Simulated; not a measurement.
```yaml
crystal:
  periodic: [false, false, false]
  atoms:
    - {symbol: Ga, position_ang: [-0.237020, -1.746490, 2.059703]}
    - {symbol: C, position_ang: [-0.065631, -0.490903, 0.576611]}
    - {symbol: C, position_ang: [0.533721, -0.872150, -0.627827]}
    - {symbol: C, position_ang: [0.655793, 0.019378, -1.682972]}
    - {symbol: C, position_ang: [0.178002, 1.315488, -1.550745]}
    - {symbol: C, position_ang: [-0.420400, 1.716972, -0.364904]}
    - {symbol: C, position_ang: [-0.539310, 0.820153, 0.686096]}
    - {symbol: H, position_ang: [0.310494, -3.209238, 1.895483]}
    - {symbol: H, position_ang: [-0.920337, -1.267765, 3.390322]}
    - {symbol: H, position_ang: [0.912596, -1.883207, -0.745442]}
    - {symbol: H, position_ang: [1.123441, -0.294807, -2.609569]}
    - {symbol: H, position_ang: [0.272455, 2.014737, -2.374186]}
    - {symbol: H, position_ang: [-0.793897, 2.729724, -0.260926]}
    - {symbol: H, position_ang: [-1.009916, 1.148117, 1.608377]}
basis:
  gaussian: {orbitals: def2-SVPD}
hamiltonian: {xc: {name: B3LYP-D3}, dispersion: d4}
```

```sh
$ dft run in.yaml --threads 4 --pin off --events-out ev --progress --plain --max-ram 11315MiB
```

How does the program answer? (An estimate is asked.)

The calculation gave: The input was rejected before any iteration.
```
Error: YAML parse error: error: line 20 column 19: hamiltonian.xc: no functional is named "B3LYP-D3"; the names, which are not case-sensitive, are SVWN5, SPW92, PBE, PBE0, PBEsol, revPBE, revPBE0, RPBE, rPW86-PBE, HSE06, wPBEh, LC-wPBE, HISS, HF, BLYP, B3LYP, B3LYP5, BHLYP, CAM-B3LYP, r2SCAN, r2SCANh, r2SCAN0, r2SCAN50, B97, wB97, wB97X, wB97X-V, B97M-V, wB97M-V, B2PLYP, B2GP-PLYP, PBE0-DH, PBE-QIDH
18 | basis:
19 |   gaussian: {orbitals: def2-SVPD}
20 | hamiltonian: {xc: {name: B3LYP-D3}, dispersion: d4}
```

HSE06 is defined as in plane-wave codes.
